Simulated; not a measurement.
Successive ionisation energies (eV) of one element, from differences of total energies of ions in their ground configurations, starting at charge 44: 2292.1, 2358.6, 2468.7, 2537.6, 2607.0, 2677.0, 2947.2, 3015.0, 3083.1, 3151.3, 3444.6, 3518.3, 3717.5, 3790.8, 6169.0, 6325.8, 6484.0, 6643.7, 6804.8, 6967.2, 7287.7, 7457.8. Calculated with a radial shooting solver on a logarithmic mesh with Libxc functionals: Dirac Kohn-Sham, exchange-only PBE, spin-unpolarised, spherical densities, finite nucleus; open shells fill j = l - 1/2 first; Fermi nuclear charge, rms radius 5.6915 fm. Which element is it?

Answer. Radon (Z = 86). The first species listed is Rn44+ in [Kr] 4d6, the last Rn65+ in [Ar] 3d3.

Time and hardware: 23 timed runs behind this took 0.05 to 0.09 s of wall time each (median 0.07 s), on one thread (processor not recorded).
